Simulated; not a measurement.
Mc, 115 electrons, occupied as [Rn] 5f14 6d10 7s2 7p3 (a chosen configuration; the ground configuration is not known). Method: scalar-relativistic Kohn-Sham, SCAN, spin-polarised, spherical densities, finite nucleus; open shells are filled with parallel spins first (spin-orbit coupling, left out, can overturn this in heavy ions); meta-GGA in the generalised Kohn-Sham scheme; Fermi nuclear charge, rms radius 6.1 fm (estimated from 0.836 A^(1/3) + 0.57 fm); computed with a radial shooting solver on a logarithmic mesh with Libxc functionals.

Normalised radial functions P(r) = r R(r), r in bohr:

```
   r/bohr * 6p down, o 6d up, + 7s up (the largest magnitude, 1.13, reaches the edge; | marks zero, & curves that meet)
 0.001338                             & +
 0.002163                             o*+
 0.003496                             o*+
 0.005649                             o+*
  0.00913                             &   *
  0.01475                           + |o   *
  0.02384                          +  | o   *
  0.03853                            +| * o
  0.06227                       *     |  +  o
   0.1006                       *     |+o
   0.1626                      o +    |        *
   0.2628                          o  | *+
   0.4248             *               |   +      o
   0.6865                   +        o|            *
    1.109       o                     |   +                      *
    1.793            o                |        *         +
    2.897                        o    |*          +
    4.682                            o* +
    7.567                             &
```

6p down: eigenvalue -86.242 eV, 4 radial nodes at r = 0.0436, 0.123, 0.275, 0.585 bohr, <r> = 1.08 bohr, 90 % of the charge inside 1.53 bohr. 6d up: eigenvalue -21.727 eV, 3 radial nodes at r = 0.114, 0.289, 0.669 bohr, <r> = 1.48 bohr, 90 % of the charge inside 2.19 bohr. 7s up: eigenvalue -18.848 eV, 6 radial nodes at r = 0.00942, 0.0422, 0.111, 0.238, 0.481, 1.02 bohr, <r> = 2.12 bohr, 90 % of the charge inside 3.09 bohr.

Cost: the run behind this took 0.45 s of wall time on one thread (processor not recorded).
